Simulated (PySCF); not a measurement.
Finite-field polarisability of Ba (barium, neutral)

[Xe] 6s2, closed-shell 1S. Calculation: PySCF 2.14, in aug-cc-pVTZ-X2C (9s8p6d3f, 84 functions); scalar relativity by spin-free X2C-1e. Frozen: [Xe]. Energy changes in a uniform field (μhartree):

```json
{"axis": "x", "F (au)": "0.00079", "HF": "-101.180", "MP2": "-97.024", "CCSD": "-108.731", "CCSD(T)": "-108.731"}
{"axis": "x", "F (au)": "0.00158", "HF": "-405.241", "MP2": "-388.477", "CCSD": "-435.064", "CCSD(T)": "-435.064"}
```

(1) Derive α along x at CCSD(T) from the two fields.

(2) And the mean polarisability at each level?

CCSD(T) lies more than 5 % above the reference; correlation of the frozen inner shells, absent here, would lower it, and spin-orbit coupling is absent too.

## Answers

(1) With ΔE = −αF²/2 − γF⁴/24, α = −(16 ΔE(F) − ΔE(2F))/(6F²) = 348.4 bohr³.

(2) HF 324.1, MP2 310.8, CCSD 348.4, CCSD(T) 348.4 bohr³. Reference: 272 ± 10 bohr³ (recommended; Schwerdtfeger and Nagle, table of static dipole polarizabilities (2023 update)).
